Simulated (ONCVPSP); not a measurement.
# Which change was made? (Fm, ONCV)

Fm (Z = 100), optimised norm-conserving Vanderbilt (ONCV), made with ONCVPSP 4.0.1 (LDA (Perdew-Zunger), scalar-relativistic). Core [Xe] 4f14 5d10, reference 5f12 6s2 6p6 7s1 7p1. Waves: 6s+7s: rc 2.05 bohr, ncon 4, nbas 8, qcut 5.4 1/bohr, 2 projectors; 6p+7p: rc 2.65 bohr, ncon 3, nbas 6, qcut 6.5 1/bohr, 2 projectors; d scattering state at 0.36 Ha: rc 2.05 bohr, ncon 4, nbas 8, qcut 4 1/bohr, 2 projectors, debl 0.4 Ha; 5f: rc 1.10 bohr, ncon 4, nbas 8, qcut 18.4 1/bohr, 3 projectors, debl 2.7 Ha. Local part: polynomial inside 0.80 bohr (lpopt 4, dvloc0 0 Ha). Core correction: Teter function, fcfact 3, rcfact 1.5.

In the d channel the program set the typed energies aside and used 0.050, 0.450 Ha.

Cutoffs, loose and tight: the cutoffs (Ha) at which the residual kinetic energy of the hardest occupied pseudo-wave falls to 1 and 0.1 mHa per electron. They do not see the model core or the augmentation charge, which bear on the density cutoff. Test errors are all-electron minus pseudo excitation energies from the reference, over the configurations 5f12 6s2 6p6 7s2 7p0; 5f12 6s2 6p6 7s1 7p0; 5f12 6s2 6p6 7s0 7p0; 5f12 6s2 6p6 6d1 7s0 7p0; variants that change the core or the reference have their own tests. The largest error is taken over the tests solved by every variant that gives reliable tests at all, those not shown here included: 5f12 6s2 6p6 7s0 7p0; 5f12 6s2 6p6 7s1 7p0; 5f12 6s2 6p6 7s2 7p0.

The base gives: outcome: generated, projector energies reset by the program; cutoff, loose: 101 Ha; cutoff, tight: 119 Ha; bound ghosts: s, p, d; GHOST(+) flags above zero: none; largest test error (meV): -11.

**Question.** After one change the result is: outcome: generated, projector energies reset by the program; cutoff, loose: 85 Ha; cutoff, tight: 140 Ha; bound ghosts: s, p, d; GHOST(+) flags above zero: f; largest test error (meV): -11. Which change was it?
A. s: qcut 6.2; p: qcut 7.4; d: qcut 4.6; f: qcut 21
B. fully relativistic
C. all radii but the core radius scaled by about 1.11 (s 2.28, p 2.94, d 2.28, f 1.22 bohr); local potential polynomial inside 0.88 bohr (lpopt 4, dvloc0 0 Ha)

**Answer.** A. The others give: all radii but the core radius scaled by about 1.11 (s 2.28, p 2.94, d 2.28, f 1.22 bohr); local potential polynomial inside 0.88 bohr (lpopt 4, dvloc0 0 Ha) → outcome: generated, projector energies reset by the program; cutoff, loose: 78 Ha; cutoff, tight: 90 Ha; bound ghosts: s, p; GHOST(+) flags above zero: d; largest test error (meV): -11 | fully relativistic → outcome: generated, projector energies reset by the program; cutoff, loose: 101 Ha; cutoff, tight: 118 Ha; bound ghosts: s, p3/2, d5/2, p1/2; GHOST(+) flags above zero: d3/2; largest test error (meV): +0.8.

Time and hardware: 4 timed runs behind this needed 7.6 to 13 s of wall time each, on one thread (processor not recorded).
